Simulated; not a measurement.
The numbers below are computed, except where a source is named.
Task: Species: Hs II. Configuration: [Rn] 5f14 6d5 7s2 (the NIST ground configuration). Level of theory: scalar-relativistic Kohn-Sham, PBEsol, spin-polarised, spherical densities, finite nucleus; open shells are filled with parallel spins first (spin-orbit coupling, left out, can overturn this in heavy ions); Fermi nuclear charge, rms radius 5.97 fm (estimated from 0.836 A^(1/3) + 0.57 fm); hard spherical wall at 12 bohr (a radial shooting solver on a logarithmic mesh with Libxc functionals). Some entries of the table are withheld. Estimate them.

| orbital | occ. | eigenvalue (hartree) | <r^2> (bohr^2) |
|---|---|---|---|
| 1s down | 1 | -6397.344 | 0.0001599 |
| 1s up | 1 | -6397.344 | 0.0001599 |
| 2s up | 1 | -1279.468 | 0.002336 |
| 2s down | 1 | -1279.463 | 0.002335 |
| 2p up | 3 | -986.1492 | 0.002341 |
| 2p down | 3 | -986.1447 | 0.002341 |
| 3s up | 1 | -339.4354 | 0.01512 |
| 3s down | 1 | -339.4335 | 0.01512 |
| 3p up | 3 | -260.7162 | 0.01764 |
| 3p down | 3 | -260.7142 | 0.01764 |
| 3d up | 5 | -209.0536 | 0.01498 |
| 3d down | 5 | -209.0501 | 0.01498 |
| 4s up | 1 | -94.95731 | 0.06775 |
| 4s down | 1 | -94.95325 | 0.06775 |
| 4p up | 3 | -69.43910 | 0.08401 |
| 4p down | 3 | -69.43536 | 0.08401 |
| 4d up | 5 | -49.76409 | 0.09059 |
| 4d down | 5 | -49.75966 | 0.09058 |
| 4f up | 7 | -30.93000 | 0.08289 |
| 4f down | 7 | -30.92581 | 0.08288 |
| 5s up | 1 | -23.80285 | 0.2656 |
| 5s down | 1 | -23.79331 | 0.2656 |
| 5p up | 3 | -15.40171 | 0.3520 |
| 5p down | 3 | -15.39331 | 0.3520 |
| 5d up | 5 | -8.37744 | 0.4600 |
| 5d down | 5 | -8.36887 | 0.4594 |
| 6s up | 1 | -4.22613 | 1.176 |
| 6s down | 1 | -4.18260 | 1.162 |
| 6p up | 3 | -2.12548 | 1.879 |
| 6p down | 3 | -2.04268 | 1.845 |
| 5f up | 7 | -1.94515 | 0.7604 |
| 5f down | 7 | -1.92427 | 0.7472 |
| 7s up | 1 | -0.61042 | 7.325 |
| 6d up | 5 | -0.56129 | 4.331 |
| 7s down | 1 | -0.52265 | 8.016 |
| 6d down | 0 | -0.45343 | 4.633 |
| 7p up | 0 | -0.27785 | 15.12 |
| 7p down | 0 | -0.23607 | 17.58 |
| 7d up | 0 | -0.07239 | (1) |
| 7d down | 0 | -0.06302 | (2) |
| 6f up | 0 | -0.00147 | 48.04 |
| 6f down | 0 | 0.00470 | 51.82 |

Result: 
(1) 7d up <r^2> (bohr^2): 41.30
(2) 7d down <r^2> (bohr^2): 44.49

Timing: the run behind this took 0.5 s of wall time on one thread (processor not recorded).
